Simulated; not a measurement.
Values are calculated unless marked as measured or tabulated.
Question: All-electron atom: Bh+ in [Rn] 5f14 6d4 7s2. Level of theory: Dirac Kohn-Sham, exchange-only PBE, spin-unpolarised, spherical densities, finite nucleus; open shells fill j = l - 1/2 first; Fermi nuclear charge, rms radius 5.97 fm (estimated from 0.836 A^(1/3) + 0.57 fm) (a radial shooting solver on a logarithmic mesh with Libxc functionals).

Spin-orbit splittings of the eigenvalues, e(l+1/2) - e(l-1/2), with zeta = 2 splitting/(2l+1) and mean radii in bohr:

shell  occ.  splitting (eV)  zeta (eV)  <r> j=l-1/2  <r> j=l+1/2
2p        6            8391       5594      0.03454      0.04705
3p        6            2007       1338       0.1074       0.1297
3d       10           362.3      144.9       0.1108       0.1171
4p        6           561.1      374.0       0.2446       0.2860
4d       10           94.87      37.95       0.2780       0.2894
4f       14           27.35      7.814       0.2696       0.2749
5p        6               ?          ?       0.5079       0.5920
5d       10           22.34      8.937       0.6346       0.6614
5f       14           4.080      1.166       0.8222       0.8446
6p        6           27.62      18.41        1.147        1.402
6d        4           1.770     0.7080        2.014        2.176
7p        0           2.195      1.463        3.443        4.300

Estimate the 5p splitting.

Answer: 154.3 eV (zeta = 102.9 eV).

The calculation behind this took 0.21 s on one thread (processor not recorded).
